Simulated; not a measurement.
A short molecular-dynamics run on (Cl2Ga-mu-NMe2)2 (C₄H₁₂Cl₄Ga₂N₂).

```yaml
crystal:
  periodic: [false, false, false]
  atoms:
    - {symbol: Ga, position_ang: [0.269246, -0.046765, -1.394420]}
    - {symbol: Cl, position_ang: [-0.968768, -1.216928, -2.724791]}
    - {symbol: Cl, position_ang: [1.928164, 1.050093, -2.241150]}
    - {symbol: N, position_ang: [-0.841021, 1.116583, -0.199952]}
    - {symbol: C, position_ang: [-0.393630, 2.525254, -0.157378]}
    - {symbol: C, position_ang: [-2.291075, 1.048136, -0.480892]}
    - {symbol: Ga, position_ang: [-0.275275, 0.042041, 1.393396]}
    - {symbol: Cl, position_ang: [0.956558, 1.208634, 2.732693]}
    - {symbol: Cl, position_ang: [-1.937089, -1.058350, 2.229666]}
    - {symbol: N, position_ang: [0.840036, -1.117353, 0.199786]}
    - {symbol: C, position_ang: [0.400438, -2.528503, 0.158786]}
    - {symbol: C, position_ang: [2.289755, -1.040594, 0.480413]}
    - {symbol: H, position_ang: [-0.931872, 3.072734, 0.634278]}
    - {symbol: H, position_ang: [0.682889, 2.581836, 0.051592]}
    - {symbol: H, position_ang: [-0.587384, 3.016573, -1.125476]}
    - {symbol: H, position_ang: [-2.857520, 1.572466, 0.306753]}
    - {symbol: H, position_ang: [-2.513884, 1.518516, -1.453147]}
    - {symbol: H, position_ang: [-2.628324, 0.003710, -0.514735]}
    - {symbol: H, position_ang: [0.940724, -3.073598, -0.633127]}
    - {symbol: H, position_ang: [0.598378, -3.018002, 1.126974]}
    - {symbol: H, position_ang: [-0.676026, -2.591077, -0.048616]}
    - {symbol: H, position_ang: [2.621621, 0.005659, 0.511788]}
    - {symbol: H, position_ang: [2.515228, -1.507438, 1.453742]}
    - {symbol: H, position_ang: [2.858852, -1.563615, -0.306182]}
basis:
  gaussian: {orbitals: def2-SVP}
hamiltonian: {xc: {name: revPBE}, dispersion: d4}
md: {timestep: 2 fs, n_steps: 25, ensemble: nve, temperature: 300, initial_velocities: maxwell_boltzmann, seed: 827}
scf: {omitted_lower_state_checks: [starts]}
```

```sh
$ dft run in.yaml --threads 2 --pin off --events-out ev --progress --plain --max-ram 32768MiB --backend cuda --devices 0, --max-vram 18GiB
```

```tsv
step	time (fs)	potential energy (eV)	kinetic (eV)	T (K)	conserved (eV)
0	0.0	-162128.0993	0.8531	300	-162127.2462
1	2.0	-162127.6613	0.5493	193	-162127.1120
2	4.0	-162127.6966	0.5093	179	-162127.1874
3	6.0	-162127.6143	0.4367	154	-162127.1776
4	8.0	-162127.4571	0.3462	122	-162127.1109
5	10.0	-162127.9209	0.6876	242	-162127.2333
6	12.0	-162127.7104	0.5686	200	-162127.1418
7	14.0	-162127.7018	0.5189	182	-162127.1829
8	16.0	-162127.6642	0.4742	167	-162127.1900
9	18.0	-162127.3818	0.2564	90	-162127.1254
10	20.0	-162127.6738	0.4731	166	-162127.2006
11	22.0	-162127.6560	0.4807	169	-162127.1753
12	24.0	-162127.5771	0.4111	145	-162127.1659
13	26.0	-162127.6270	0.4297	151	-162127.1972
14	28.0	-162127.3449	0.2052	72	-162127.1397
15	30.0	-162127.4984	0.3282	115	-162127.1702
16	32.0	-162127.6485	0.4550	160	-162127.1935
17	34.0	-162127.5979	0.4446	156	-162127.1533
18	36.0	-162127.7231	0.5194	183	-162127.2037
19	38.0	-162127.4354	0.2855	100	-162127.1499
20	40.0	-162127.4030	0.2483	87	-162127.1547
21	42.0	-162127.5383	0.3424	120	-162127.1959
22	44.0	-162127.5101	0.3708	130	-162127.1393
23	46.0	-162127.7851	0.5734	202	-162127.2117
24	48.0	-162127.6144	0.4538	160	-162127.1606
25	50.0	-162127.5280	0.3648	128	-162127.1632
```

Velocities are drawn at the set temperature; a run this short doesn't reach equilibrium. The conserved energy moves by 0.14 eV, a sign that the time step is too long.

Frames (Å, forces in eV/Å):

```xyz
24
time=0.0 fs
Ga    0.269   -0.047   -1.394    0.023   -0.004   -0.120
Cl   -0.969   -1.217   -2.725   -0.187   -0.171   -0.173
Cl    1.928    1.050   -2.241    0.239    0.162   -0.102
N    -0.841    1.117   -0.200   -0.090    0.120   -0.021
C    -0.394    2.525   -0.157    0.024   -0.012    0.005
C    -2.291    1.048   -0.481    0.006   -0.026    0.002
Ga   -0.275    0.042    1.393   -0.024    0.004    0.120
Cl    0.957    1.209    2.733    0.185    0.171    0.174
Cl   -1.937   -1.058    2.230   -0.240   -0.163    0.100
N     0.840   -1.117    0.200    0.091   -0.120    0.021
C     0.400   -2.529    0.159   -0.024    0.012   -0.005
C     2.290   -1.041    0.480   -0.006    0.027   -0.002
H    -0.932    3.073    0.634   -0.104    0.116    0.159
H     0.683    2.582    0.052    0.211    0.011    0.041
H    -0.587    3.017   -1.125   -0.035    0.105   -0.193
H    -2.858    1.572    0.307   -0.120    0.103    0.156
H    -2.514    1.519   -1.453   -0.052    0.092   -0.196
H    -2.628    0.004   -0.515   -0.066   -0.205   -0.006
H     0.941   -3.074   -0.633    0.105   -0.116   -0.159
H     0.598   -3.018    1.127    0.036   -0.104    0.193
H    -0.676   -2.591   -0.049   -0.211   -0.012   -0.041
H     2.622    0.006    0.512    0.065    0.205    0.006
H     2.515   -1.507    1.454    0.052   -0.092    0.196
H     2.859   -1.564   -0.306    0.121   -0.103   -0.156
24
time=4.0 fs
Ga    0.268   -0.048   -1.398    0.130   -0.052    0.033
Cl   -0.961   -1.217   -2.715   -0.317   -0.266   -0.320
Cl    1.925    1.047   -2.246    0.242    0.170   -0.098
N    -0.852    1.112   -0.207    0.513    0.307    0.561
C    -0.388    2.520   -0.169    0.617    1.185    2.200
C    -2.296    1.057   -0.471    0.079    0.341   -1.254
Ga   -0.280    0.050    1.396    0.143   -0.168    0.120
Cl    0.961    1.217    2.744    0.072    0.062    0.045
Cl   -1.944   -1.065    2.227   -0.156   -0.082    0.047
N     0.851   -1.144    0.195    0.163    0.642   -0.152
C     0.424   -2.535    0.137   -1.676   -0.817    0.271
C     2.277   -1.042    0.474    1.310   -0.617    0.096
H    -0.864    3.083    0.749    0.218   -0.752   -1.548
H     0.721    2.627    0.119   -1.067   -0.478   -0.780
H    -0.606    3.048   -1.123    0.059   -0.045    0.182
H    -2.898    1.538    0.299   -0.078    0.827    0.424
H    -2.419    1.553   -1.488   -0.578   -0.553    0.779
H    -2.673    0.033   -0.429    0.079   -0.549   -0.545
H     0.938   -3.119   -0.635    0.366    0.044   -0.539
H     0.606   -3.113    1.093   -0.304    0.621   -0.308
H    -0.684   -2.531   -0.144    1.000   -0.352    0.516
H     2.702   -0.038    0.411   -0.326    0.685    0.197
H     2.508   -1.467    1.467    0.001    0.072    0.244
H     2.929   -1.601   -0.240   -0.490   -0.224   -0.169
24
time=10.0 fs
Ga    0.266   -0.050   -1.402    0.267   -0.034    0.375
Cl   -0.953   -1.219   -2.703   -0.497   -0.399   -0.504
Cl    1.922    1.044   -2.253    0.249    0.208   -0.104
N    -0.858    1.111   -0.206    0.457    0.434    0.312
C    -0.373    2.527   -0.155    0.094   -0.768    0.095
C    -2.309    1.070   -0.466   -0.270    0.212    0.196
Ga   -0.286    0.062    1.401    0.287   -0.449    0.081
Cl    0.969    1.231    2.761   -0.070   -0.070   -0.123
Cl   -1.956   -1.075    2.223   -0.005   -0.001   -0.009
N     0.869   -1.169    0.185   -0.300    0.976   -0.086
C     0.439   -2.563    0.101   -0.167   -0.213   -0.740
C     2.294   -1.050    0.469    0.916   -0.183    0.570
H    -0.816    3.014    0.698   -0.707    0.613    0.736
H     0.699    2.576    0.046    0.501   -0.170   -0.237
H    -0.615    3.077   -1.069   -0.083    0.124   -0.448
H    -2.904    1.635    0.304    0.419   -0.082   -0.299
H    -2.454    1.521   -1.462   -0.464    0.001   -0.173
H    -2.685    0.035   -0.444    0.045   -0.109   -0.181
H     0.982   -3.119   -0.701    0.052    0.220    0.109
H     0.555   -3.129    1.031    0.059   -0.024    0.552
H    -0.611   -2.543   -0.198   -0.524   -0.359    0.051
H     2.689   -0.026    0.329   -0.244    0.040    0.089
H     2.494   -1.372    1.516    0.088    0.112   -0.073
H     2.902   -1.707   -0.186   -0.104   -0.080   -0.190
24
time=16.0 fs
Ga    0.265   -0.052   -1.405    0.355    0.017    0.559
Cl   -0.950   -1.224   -2.696   -0.583   -0.438   -0.583
Cl    1.921    1.043   -2.262    0.243    0.230   -0.118
N    -0.854    1.121   -0.199   -0.398    0.286   -0.513
C    -0.359    2.525   -0.133   -0.692    0.371   -0.501
C    -2.326    1.084   -0.466   -0.381   -0.155    0.338
Ga   -0.291    0.071    1.405    0.345   -0.665    0.131
Cl    0.976    1.244    2.778   -0.187   -0.204   -0.255
Cl   -1.968   -1.085    2.219    0.143    0.073   -0.050
N     0.879   -1.173    0.174   -0.811    0.333    0.188
C     0.441   -2.600    0.055    0.393    0.250   -0.038
C     2.334   -1.067    0.477   -0.582    1.391   -0.149
H    -0.896    3.048    0.719    0.856   -0.216   -0.365
H     0.749    2.482   -0.097   -0.219    0.428    0.473
H    -0.630    3.098   -1.075    0.141   -0.507    0.480
H    -2.835    1.774    0.295    0.175   -1.122   -0.486
H    -2.617    1.480   -1.460    0.486    0.247   -0.171
H    -2.682    0.006   -0.514    0.104    0.949    0.646
H     1.070   -3.074   -0.769   -0.551    0.031    0.856
H     0.517   -3.106    1.049    0.353   -0.074   -0.362
H    -0.626   -2.664   -0.219   -0.028    0.116   -0.185
H     2.610    0.034    0.259    0.215   -1.541    0.151
H     2.512   -1.248    1.561    0.165   -0.197   -0.209
H     2.835   -1.818   -0.174    0.459    0.396    0.163
24
time=22.0 fs
Ga    0.266   -0.054   -1.405    0.299    0.142    0.501
Cl   -0.952   -1.234   -2.695   -0.536   -0.364   -0.528
Cl    1.923    1.044   -2.272    0.197    0.184   -0.087
N    -0.858    1.137   -0.202   -0.412   -0.288   -0.129
C    -0.356    2.522   -0.124    0.646    0.129    0.476
C    -2.339    1.098   -0.468    1.228    0.582   -1.366
Ga   -0.294    0.077    1.411    0.312   -0.676    0.078
Cl    0.981    1.255    2.791   -0.281   -0.297   -0.358
Cl   -1.979   -1.094    2.215    0.227    0.155   -0.091
N     0.872   -1.167    0.167   -0.173   -0.206    0.208
C     0.444   -2.622    0.016   -1.196    1.147    1.640
C     2.355   -1.070    0.484   -1.550   -1.598   -0.014
H    -0.797    3.095    0.748    0.435   -0.445   -0.427
H     0.773    2.505   -0.112   -0.760    0.178    0.339
H    -0.633    3.031   -1.040   -0.238    0.564   -0.717
H    -2.810    1.700    0.274   -0.876    0.788    1.094
H    -2.641    1.500   -1.485    0.582   -0.155    0.540
H    -2.698    0.093   -0.408   -0.408   -1.226    0.159
H     1.079   -3.086   -0.705    0.787   -0.679   -1.060
H     0.584   -3.118    1.003   -0.032   -0.064   -0.170
H    -0.642   -2.758   -0.285    0.919    0.438    0.218
H     2.662   -0.110    0.196    0.852    1.970   -0.555
H     2.576   -1.192    1.556   -0.116   -0.257    0.211
H     2.900   -1.819   -0.122    0.096   -0.021    0.041
24
time=26.0 fs
Ga    0.268   -0.055   -1.404    0.231    0.183    0.300
Cl   -0.956   -1.243   -2.697   -0.437   -0.266   -0.426
Cl    1.925    1.046   -2.279    0.117    0.130   -0.060
N    -0.867    1.144   -0.207    0.014   -0.402    0.420
C    -0.352    2.519   -0.126    0.112    1.555    0.014
C    -2.338    1.112   -0.476   -0.280   -0.564    1.472
Ga   -0.295    0.080    1.415    0.269   -0.601    0.086
Cl    0.983    1.261    2.799   -0.342   -0.339   -0.411
Cl   -1.985   -1.099    2.211    0.275    0.194   -0.111
N     0.863   -1.166    0.164    0.552   -0.406    0.142
C     0.445   -2.622    0.005    1.302   -0.084    0.523
C     2.350   -1.078    0.486    0.264    1.217   -0.928
H    -0.704    3.117    0.803   -0.006   -0.826   -1.132
H     0.769    2.558   -0.052   -0.521   -0.272   -0.203
H    -0.659    3.044   -1.087    0.297   -0.045    0.826
H    -2.880    1.675    0.340    0.354    0.170   -0.613
H    -2.565    1.519   -1.478   -0.116   -0.100   -0.027
H    -2.740    0.071   -0.294    0.423    0.513   -0.703
H     1.128   -3.155   -0.730   -0.495    0.629    0.204
H     0.641   -3.157    0.971   -0.408    0.224   -0.188
H    -0.598   -2.752   -0.326   -0.057    0.231    0.142
H     2.796   -0.085    0.113   -0.783   -0.803    0.633
H     2.600   -1.198    1.555   -0.334    0.013    0.177
H     2.970   -1.809   -0.073   -0.428   -0.349   -0.137
24
time=32.0 fs
Ga    0.271   -0.056   -1.401    0.001    0.115    0.111
Cl   -0.966   -1.258   -2.703   -0.263   -0.085   -0.249
Cl    1.929    1.050   -2.289    0.016    0.050    0.018
N    -0.877    1.148   -0.204    0.677   -0.104    0.530
C    -0.346    2.535   -0.138    0.895   -0.406    1.386
C    -2.339    1.121   -0.454    0.866    0.906   -1.117
Ga   -0.296    0.080    1.421    0.232   -0.573    0.009
Cl    0.983    1.266    2.806   -0.354   -0.370   -0.438
Cl   -1.991   -1.106    2.205    0.322    0.233   -0.125
N     0.863   -1.171    0.164    0.777    0.043    0.106
C     0.475   -2.619   -0.002   -1.344    0.839    0.711
C     2.349   -1.071    0.474   -0.865   -1.890    0.573
H    -0.664    3.057    0.788   -0.486    0.004   -0.086
H     0.769    2.558   -0.024   -0.399   -0.288   -0.430
H    -0.638    3.090   -1.008   -0.278    0.688   -1.008
H    -2.889    1.698    0.285   -0.186    0.783    0.444
H    -2.500    1.530   -1.497   -0.311   -0.405    0.701
H    -2.709    0.127   -0.316   -0.378   -1.298   -0.354
H     1.094   -3.103   -0.738    0.700   -0.251   -0.928
H     0.626   -3.186    0.937   -0.230    0.133    0.186
H    -0.596   -2.690   -0.364    0.762    0.011    0.509
H     2.801   -0.180    0.136    0.369    1.884   -0.479
H     2.539   -1.195    1.558   -0.118    0.090    0.050
H     2.939   -1.871   -0.029   -0.403   -0.110   -0.120
24
time=38.0 fs
Ga    0.275   -0.056   -1.397   -0.164   -0.044   -0.085
Cl   -0.978   -1.274   -2.712   -0.062    0.108   -0.018
Cl    1.933    1.054   -2.300   -0.087    0.003    0.078
N    -0.873    1.150   -0.191    0.462    0.237   -0.229
C    -0.331    2.550   -0.136   -1.382    0.176   -0.645
C    -2.329    1.133   -0.438   -0.899   -0.373    0.817
Ga   -0.295    0.078    1.427    0.217   -0.568    0.017
Cl    0.979    1.269    2.809   -0.335   -0.384   -0.420
Cl   -1.995   -1.110    2.198    0.368    0.214   -0.115
N     0.878   -1.175    0.167   -0.214    0.735    0.110
C     0.496   -2.600    0.003    1.101    0.150   -0.877
C     2.336   -1.084    0.467   -0.024    1.392    0.406
H    -0.769    3.019    0.765    0.341    0.259    0.136
H     0.748    2.480   -0.112    0.784    0.287    0.259
H    -0.631    3.210   -1.026    0.206   -0.969    0.618
H    -2.895    1.881    0.272    0.747   -1.529   -0.716
H    -2.542    1.478   -1.442   -0.009    0.521   -0.936
H    -2.706    0.048   -0.464    0.180    1.269    0.639
H     1.135   -3.032   -0.870   -0.787    0.212    1.362
H     0.553   -3.171    0.945    0.452   -0.118    0.094
H    -0.527   -2.635   -0.305   -1.263   -0.170   -0.443
H     2.765   -0.041    0.138   -0.492   -1.801    0.372
H     2.443   -1.166    1.580    0.372   -0.061   -0.397
H     2.798   -1.964   -0.029    0.489    0.454   -0.026
24
time=44.0 fs
Ga    0.277   -0.056   -1.394   -0.274   -0.023   -0.300
Cl   -0.992   -1.288   -2.721    0.129    0.296    0.187
Cl    1.937    1.058   -2.310   -0.152   -0.071    0.129
N    -0.857    1.156   -0.181    0.118    0.026   -0.345
C    -0.332    2.559   -0.137    0.361   -0.365    1.464
C    -2.326    1.144   -0.433    1.543   -0.283   -3.064
Ga   -0.294    0.074    1.434    0.224   -0.473   -0.075
Cl    0.973    1.267    2.808   -0.282   -0.359   -0.355
Cl   -1.995   -1.112    2.190    0.316    0.194   -0.098
N     0.889   -1.162    0.172   -0.999    0.684    0.055
C     0.511   -2.572   -0.001   -2.829    0.313    1.637
C     2.314   -1.084    0.473   -0.480   -1.181    0.520
H    -0.792    3.065    0.794    0.903   -0.341   -0.967
H     0.803    2.491   -0.131   -0.969    0.405    0.368
H    -0.616    3.144   -1.013   -0.277    0.105   -0.600
H    -2.812    1.788    0.223   -1.303    1.375    1.886
H    -2.559    1.515   -1.487    0.389   -0.101    0.734
H    -2.716    0.144   -0.431   -0.385   -1.032    0.429
H     1.084   -2.989   -0.787    0.987   -0.913   -1.246
H     0.602   -3.165    0.953    0.218    0.300   -0.414
H    -0.589   -2.625   -0.292    0.950   -0.067    0.209
H     2.692   -0.153    0.161    0.994    1.680   -0.651
H     2.462   -1.165    1.550    0.313   -0.224    0.609
H     2.802   -1.926   -0.041    0.504    0.057   -0.113
24
time=50.0 fs
Ga    0.278   -0.057   -1.392   -0.243    0.143   -0.612
Cl   -1.003   -1.300   -2.728    0.288    0.428    0.371
Cl    1.938    1.062   -2.319   -0.232   -0.140    0.153
N    -0.839    1.163   -0.179   -0.041   -0.347    0.270
C    -0.333    2.557   -0.125   -0.180   -0.538   -1.900
C    -2.309    1.153   -0.462   -0.775    0.126    2.660
Ga   -0.291    0.066    1.440    0.150   -0.255   -0.151
Cl    0.963    1.262    2.804   -0.224   -0.266   -0.258
Cl   -1.992   -1.112    2.181    0.226    0.126   -0.056
N     0.879   -1.134    0.178   -0.373   -0.133    0.009
C     0.486   -2.544    0.012    0.972   -0.924   -0.844
C     2.297   -1.088    0.490    2.533    1.244   -0.029
H    -0.652    3.103    0.726   -1.136    0.748    1.320
H     0.741    2.610   -0.044    1.051   -0.317   -0.258
H    -0.647    3.052   -1.081    0.193    0.142    0.453
H    -2.864    1.771    0.389    0.936   -0.589   -1.577
H    -2.493    1.577   -1.454   -0.319    0.009   -0.320
H    -2.761    0.132   -0.281    0.539    0.508   -0.687
H     1.123   -3.069   -0.800   -0.734    0.848    0.638
H     0.727   -3.113    0.914   -0.225   -0.192    0.624
H    -0.560   -2.648   -0.269   -0.543   -0.065    0.034
H     2.767   -0.107    0.119   -0.626   -0.726    0.708
H     2.562   -1.218    1.588   -0.480    0.117   -0.712
H     2.931   -1.836   -0.073   -0.757    0.053    0.164
```

Run time 73 s (2 threads of AMD EPYC 7R13 on a shared host and a share (18 GiB) of an NVIDIA H100 80GB HBM3), peak host memory 0.96 GiB.
